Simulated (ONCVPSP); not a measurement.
Cutoff test, potassium, ONCV

ONCVPSP 4.0.1 input, shortened (lines: element, Z, core and valence counts, functional; n l f; lmax; l rc ep ncon nbas qcut; lloc lpopt rc5 dvloc0; l nproj debl; icmod fcfact rcfact), PBEsol, scalar-relativistic:

```
  K 19.00    3    2  -116133      upf
    1    0    2.00
    2    0    2.00
    2    1    6.00
    3    0    2.00
    3    1    6.00
    2
    0    1.60    0.00    4    9    7.90
    1    2.15    0.00    5    9    7.30
    2    2.30    0.02    3    7    4.20
    4    2    1.40    0.00
    0    1    3.30
    1    2    0.50
    2    3    3.60
    1    0.55    0.00
```

In the p channel the program set the typed energies aside and used -0.912, 0.250 Ha. In the d channel the program set the typed energies aside and used 0.050, 3.650, 7.250 Ha.

Q: For each optimised wave give the share of its norm inside rc, the residual kinetic energy above qcut (Ha) and the cutoffs (Ha) for errors of 10, 1, 0.1 and 0.01 mHa per electron.

A:

```tsv
wave	norm inside rc	residual KE	10 mHa	1 mHa	0.1 mHa	0.01 mHa
3s	0.784	5.4e-07	14.8	20.1	24.3	27.4
3p	0.885	1.5e-08	8.9	12.3	15.1	17.6
p projector 2	0.160	3.9e-09	8.2	11.6	14.5	17.2
d projector 1	0.178	1.7e-03	6.9	10.0	36.6	74.6
d projector 2	0.189	3.7e-01	43.2	65.3	not reached	not reached
d projector 3	0.128	1.7e+00	24.6	52.7	63.6	93.0
```

The occupied waves need 20 Ha and 24 Ha for 1 and 0.1 mHa. The cutoffs count occupied waves only; projector 2 of the d channel, the hardest unoccupied one, needs 65 Ha at the loose tolerance.

Timing: the ONCVPSP run behind this needed 4.3 s of wall time on one thread (processor not recorded).
